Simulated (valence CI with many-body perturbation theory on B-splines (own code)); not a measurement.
**Sg⁵⁷⁺: M1 decay**

Method: valence CI with perturbative core correlation (CI+MBPT): three valence electrons over a frozen Dirac-Fock core [Kr] 4d10, radial functions for each j: 7 s, 7 p, 7 d, 7 f, 4 g, 2 h, with the one-electron correlation potential Σ1, the two-electron term Σ2, the three-electron term Σ3, Breit, model QED; selected CI, second order for the rest, scaled by the run's own slope (own B-spline code, finite nucleus).

No measured spectrum was set against this ion. As an estimate, large intervals hold to a few tenths of a per cent, small ones and those within an open d or f shell to about a per cent. The list stops below the first excitations out of the core. The start configuration was taken from a lighter ion of the sequence.

Lines 51 to 100 of 120 in falling wavelength, among levels below 304.99 eV, chosen from the decays that carry over 1 % of a level's rate. Wavelengths and rates use the calculated energies. S is in atomic units (e²a₀⁴ for E2 and M2, e²a₀⁶ for E3), for M1 in squared Bohr magnetons. Weak lines are less certain than strong ones. Lines between different terms over intervals too small for the method are left out, as are lines whose strength nearly cancels. The highest levels of a list are the least certain.

Levels are named by their leading jj configuration (3d3/2^4 stands for four electrons in 3d with j = 3/2), which in mixed levels can hold well under half, so a name can repeat and another be missing. Letters in brackets count levels of one name in rising energy.

| λ vac (nm) | Upper | Lower | Type | A (s⁻¹) | S (a.u.) |
| --- | --- | --- | --- | --- | --- |
| 38.97 | (4f5/2 4f7/2^2) J=1/2 | (4f5/2^2 4f7/2) J=1/2 | M1 | 3.42e+04 | 1.50e-01 |
| 38.74 | (4f5/2 4f7/2^2) J=5/2 [a] | (4f5/2^2 4f7/2) J=7/2 [b] | M1 | 4.89e+04 | 6.32e-01 |
| 38.55 | (4f5/2 4f7/2^2) J=9/2 [b] | (4f5/2^2 4f7/2) J=7/2 [b] | M1 | 3.50e+05 | 7.43e+00 |
| 38.54 | (4f5/2 4f7/2^2) J=13/2 [b] | (4f5/2^2 4f7/2) J=11/2 [b] | M1 | 7.86e+04 | 2.34e+00 |
| 38.44 | (4f5/2 4f7/2^2) J=7/2 [a] | (4f5/2^2 4f7/2) J=7/2 [a] | M1 | 1.19e+05 | 2.01e+00 |
| 38.32 | (4f5/2 4f7/2^2) J=15/2 | (4f5/2^2 4f7/2) J=13/2 | M1 | 1.67e+05 | 5.57e+00 |
| 38.08 | (4f5/2 4f7/2^2) J=11/2 [a] | (4f5/2^2 4f7/2) J=13/2 | M1 | 2.29e+04 | 5.62e-01 |
| 37.93 | (4f5/2 4f7/2^2) J=7/2 [a] | (4f5/2^2 4f7/2) J=5/2 [a] | M1 | 3.39e+05 | 5.49e+00 |
| 37.24 | (4f7/2^3) J=11/2 | (4f5/2 4f7/2^2) J=9/2 [b] | M1 | 2.37e+05 | 5.45e+00 |
| 36.86 | (4f5/2 4f7/2^2) J=3/2 [a] | (4f5/2^2 4f7/2) J=3/2 [a] | M1 | 4.26e+05 | 3.16e+00 |
| 36.47 | (4f5/2 4f7/2^2) J=3/2 [a] | (4f5/2^2 4f7/2) J=5/2 [a] | M1 | 6.24e+04 | 4.49e-01 |
| 36.08 | (4f7/2^3) J=9/2 | (4f5/2 4f7/2^2) J=7/2 [a] | M1 | 2.91e+05 | 5.06e+00 |
| 36.06 | (4f5/2 4f7/2^2) J=7/2 [b] | (4f5/2^2 4f7/2) J=9/2 [b] | M1 | 4.14e+03 | 5.76e-02 |
| 36.04 | (4f5/2 4f7/2^2) J=13/2 [a] | (4f5/2^2 4f7/2) J=11/2 [a] | M1 | 6.25e+05 | 1.52e+01 |
| 36.04 | (4f5/2 4f7/2^2) J=3/2 [b] | (4f5/2^2 4f7/2) J=3/2 [b] | M1 | 1.36e+05 | 9.43e-01 |
| 35.92 | (4f5/2 4f7/2^2) J=3/2 [b] | (4f5/2^2 4f7/2) J=1/2 | M1 | 2.80e+05 | 1.92e+00 |
| 35.89 | (4f5/2 4f7/2^2) J=3/2 [b] | (4f5/2^2 4f7/2) J=5/2 [b] | M1 | 8.07e+04 | 5.53e-01 |
| 35.82 | (4f5/2 4f7/2^2) J=9/2 [a] | (4f5/2^2 4f7/2) J=9/2 [a] | M1 | 3.78e+05 | 6.45e+00 |
| 35.76 | (4f7/2^3) J=9/2 | (4f5/2 4f7/2^2) J=11/2 [a] | M1 | 8.35e+04 | 1.42e+00 |
| 34.95 | (4f5/2^2 4f7/2) J=9/2 [a] | (4f5/2^3) J=9/2 | M1 | 2.59e+05 | 4.10e+00 |
| 34.57 | (4f5/2 4f7/2^2) J=13/2 [b] | (4f5/2^2 4f7/2) J=15/2 | M1 | 2.64e+04 | 5.66e-01 |
| 34.43 | (4f5/2 4f7/2^2) J=5/2 [b] | (4f5/2^2 4f7/2) J=3/2 [b] | M1 | 1.32e+05 | 1.20e+00 |
| 34.41 | (4f5/2 4f7/2^2) J=11/2 [a] | (4f5/2^2 4f7/2) J=9/2 [a] | M1 | 2.09e+05 | 3.79e+00 |
| 34.35 | (4f7/2^3) J=9/2 | (4f5/2 4f7/2^2) J=9/2 [a] | M1 | 2.90e+05 | 4.35e+00 |
| 34.28 | (4f5/2 4f7/2^2) J=5/2 [b] | (4f5/2^2 4f7/2) J=5/2 [b] | M1 | 2.86e+05 | 2.56e+00 |
| 34.12 | (4f5/2 4f7/2^2) J=7/2 [a] | (4f5/2^2 4f7/2) J=9/2 [a] | M1 | 9.48e+03 | 1.12e-01 |
| 34.07 | (4f5/2 4f7/2^2) J=5/2 [a] | (4f5/2^2 4f7/2) J=7/2 [a] | M1 | 9.61e+04 | 8.46e-01 |
| 34.01 | (4f5/2 4f7/2^2) J=5/2 [a] | (4f5/2^2 4f7/2) J=3/2 [a] | M1 | 1.11e+05 | 9.72e-01 |
| 33.93 | (4f5/2 4f7/2^2) J=9/2 [b] | (4f5/2^2 4f7/2) J=7/2 [a] | M1 | 3.90e+04 | 5.64e-01 |
| 33.81 | (4f7/2^3) J=15/2 | (4f5/2 4f7/2^2) J=13/2 [a] | M1 | 4.94e+05 | 1.13e+01 |
| 33.68 | (4f5/2 4f7/2^2) J=5/2 [a] | (4f5/2^2 4f7/2) J=5/2 [a] | M1 | 4.01e+04 | 3.41e-01 |
| 33.58 | (4f5/2 4f7/2^2) J=17/2 | (4f5/2^2 4f7/2) J=15/2 | M1 | 1.69e+05 | 4.28e+00 |
| 33.34 | (4f5/2^2 4f7/2) J=5/2 [b] | (4f5/2^3) J=3/2 | M1 | 1.11e+05 | 9.17e-01 |
| 33.31 | (4f5/2^2 4f7/2) J=1/2 | (4f5/2^3) J=3/2 | M1 | 1.98e+05 | 5.43e-01 |
| 33.21 | (4f5/2^2 4f7/2) J=3/2 [b] | (4f5/2^3) J=3/2 | M1 | 3.23e+03 | 1.75e-02 |
| 33.12 | (4f5/2 4f7/2^2) J=5/2 [c] | (4f5/2^2 4f7/2) J=7/2 [c] | M1 | 2.34e+05 | 1.89e+00 |
| 32.92 | (4f5/2 4f7/2^2) J=9/2 [c] | (4f5/2^2 4f7/2) J=9/2 [b] | M1 | 7.46e+04 | 9.87e-01 |
| 32.23 | (4f5/2 4f7/2^2) J=7/2 [b] | (4f5/2^2 4f7/2) J=5/2 [b] | M1 | 2.70e+05 | 2.68e+00 |
| 32.05 | (4f5/2 4f7/2^2) J=5/2 [b] | (4f5/2^2 4f7/2) J=7/2 [b] | M1 | 1.21e+05 | 8.89e-01 |
| 31.94 | (4f5/2 4f7/2^2) J=1/2 | (4f5/2^2 4f7/2) J=3/2 [a] | M1 | 2.29e+04 | 5.54e-02 |
| 31.54 | (4f5/2 4f7/2^2) J=9/2 [a] | (4f5/2^2 4f7/2) J=11/2 [a] | M1 | 5.97e+04 | 6.95e-01 |
| 31.54 | (4f7/2^3) J=11/2 | (4f5/2 4f7/2^2) J=9/2 [a] | M1 | 1.42e+05 | 1.98e+00 |
| 31.39 | (4f5/2 4f7/2^2) J=11/2 [b] | (4f5/2^2 4f7/2) J=13/2 | M1 | 2.72e+04 | 3.74e-01 |
| 31.34 | (4f5/2^2 4f7/2) J=7/2 [a] | (4f5/2^3) J=9/2 | M1 | 6.30e+04 | 5.75e-01 |
| 30.93 | (4f5/2 4f7/2^2) J=13/2 [b] | (4f5/2^2 4f7/2) J=13/2 | M1 | 7.81e+04 | 1.20e+00 |
| 30.45 | (4f5/2 4f7/2^2) J=11/2 [a] | (4f5/2^2 4f7/2) J=11/2 [a] | M1 | 7.40e+04 | 9.29e-01 |
| 30.26 | (4f5/2 4f7/2^2) J=7/2 [c] | (4f5/2^2 4f7/2) J=9/2 [b] | M1 | 1.58e+05 | 1.30e+00 |
| 30.25 | (4f5/2 4f7/2^2) J=7/2 [b] | (4f5/2^2 4f7/2) J=7/2 [b] | M1 | 3.21e+04 | 2.64e-01 |
| 29.99 | (4f5/2 4f7/2^2) J=9/2 [c] | (4f5/2^2 4f7/2) J=11/2 [b] | M1 | 9.96e+04 | 9.95e-01 |
| 29.61 | (4f5/2 4f7/2^2) J=3/2 [b] | (4f5/2^2 4f7/2) J=5/2 [a] | M1 | 9.57e+04 | 3.68e-01 |

Timing: the calculation behind this took 51 s (wall time) on one thread of Intel Xeon at 2.3 GHz. The host was shared, so the time is rough.
